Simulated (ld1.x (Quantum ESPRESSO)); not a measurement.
# Ag (Z = 47): PAW pseudisation with PBE, fully relativistic reference atom.

| Quantity | Value |
| --- | --- |
| Element | silver |
| Generator | ld1.x (Quantum ESPRESSO) 7.5 |
| Type | PAW |
| Functional | PBE |
| Relativity | fully relativistic |
| Frozen core | [Ar] 3d10 |
| Valence charge | 19 |
| Reference configuration | 4s2 4p6 4d10 5s0 5p1 |
| Partial waves | 4s (bound): rcut 1.20, rcutus 1.35 bohr; 5s (bound, empty): rcut 1.20, rcutus 1.35 bohr; 4p (bound): rcut 1.35, rcutus 1.60 bohr; 5p (bound): rcut 1.35, rcutus 1.60 bohr; 4d (bound): rcut 1.35, rcutus 1.55 bohr; 4d channel at -0.3 Ry: rcut 1.35, rcutus 1.55 bohr |
| Local potential | all-electron potential smoothed inside 1.25 bohr (lloc = -1) |
| Core correction | a·sin(br)/r model core inside 0.70 bohr |
| Augmentation charge | BESSEL, radius 0.95 bohr |

Open shells are filled in proportion to 2j + 1 (rel_dist='average').

All-electron outer shells of the reference configuration (PBE, scalar-relativistic, ld1.x):

| shell | level (eV) | outermost node (bohr) | outermost maximum (bohr) |
| --- | --- | --- | --- |
| 3p | -559.45 | 0.15 | 0.32 |
| 3d | -360.43 | – | 0.27 |
| 4s | -97.07 | 0.44 | 0.82 |
| 4p | -60.61 | 0.44 | 0.88 |
| 4d | -9.43 | 0.43 | 1.04 |
| 5s | -5.76 | 1.11 | 2.43 |
| 5p | -1.69 | 1.25 | 3.58 |

**Question.** Tests: 4s2 4p6 4d10 5s1 5p0; 4s2 4p6 4d10 5s0 5p0; 4s2 4p6 4d9 5s0 5p0; 4s2 4p6 4d7 5s0 5p0; 4s1 4p6 4d10 5s1 5p0; 4s2 4p5 4d10 5s1 5p0; 4s2 4p6 4d8 5s0 5p0. Which has the largest error in its energy relative to the reference configuration, and how large is it?

**Answer.** 4s1 4p6 4d10 5s1 5p0, with +22 meV (all-electron minus pseudo) on +98.17 eV.

The ghost test of this file was not conclusive.

The run behind this needed 2.9 s on one thread (processor not recorded).
